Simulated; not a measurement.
Reaction (formal exchange of groups at a Ga–C bond): `C#[C][Ga]([NH2])[SiH3]` + `C=C` → `C=[CH][Ga]([NH2])[SiH3]` + `C#C`

Isolated molecules relaxed with PBE0-D4/def2-TZVP; ΔE leaves out vibrations. CBS: MP2 limit from def2 TZ/QZ plus the TZ coupled-cluster correction, frozen cores. This one scheme is used for every species. DFT in def2-TZVPP. For Ga outer-core shells are correlated without core-valence functions, which leaves a few kJ/mol of doubt a bond. Scalar relativity is left out up to krypton. Each species was taken in one conformer, which may not be the lowest.

```tsv
level	ΔE (kcal/mol)
PBE-D4	10.2
ωB97M-V	10.9
```

Question: What does CCSD(T)/CBS give? (Best estimate.)

Answer: Computed: +10.8 kcal/mol. The listed levels differ from it by -0.6, 0.1 kcal/mol.

Largest T1 diagnostic among the species: 0.014.

The D4 term adds −0.9 kcal/mol with B3LYP and −0.5 kcal/mol with PBE0; it sums over pairs of atoms, weighted by their polarisabilities, and B3LYP, whose exchange is more repulsive, gets the larger term. In def2-TZVPP, CCSD(T) changes the Hartree–Fock value by −2.2 kcal/mol (the triples alone add −0.2 kcal/mol) and MP2 changes it by −2.2 kcal/mol.

B3LYP here is the variant with VWN-RPA as its local correlation; programs differ in this.

CCSD(T)/CBS has its own doubt, a few kJ/mol and more with outer-core shells, so smaller differences from it don't rank the levels.

Wall-clock times of runs on species here (4 to 13 atoms): PBE0-D4/def2-TZVPP single point (4 runs), 0.4 to 6 s each on 2 threads, plus one NVIDIA H100 GPU for one of the runs; PBE0-D4/def2-TZVP vibrational analysis (3 runs), 6 to 51 s each on 2 threads, plus one NVIDIA H100 GPU for one of the runs. The processor was AMD EPYC 7R13 (where recorded). Some hosts and some GPUs were shared, so the times are rough. The program was a development build.
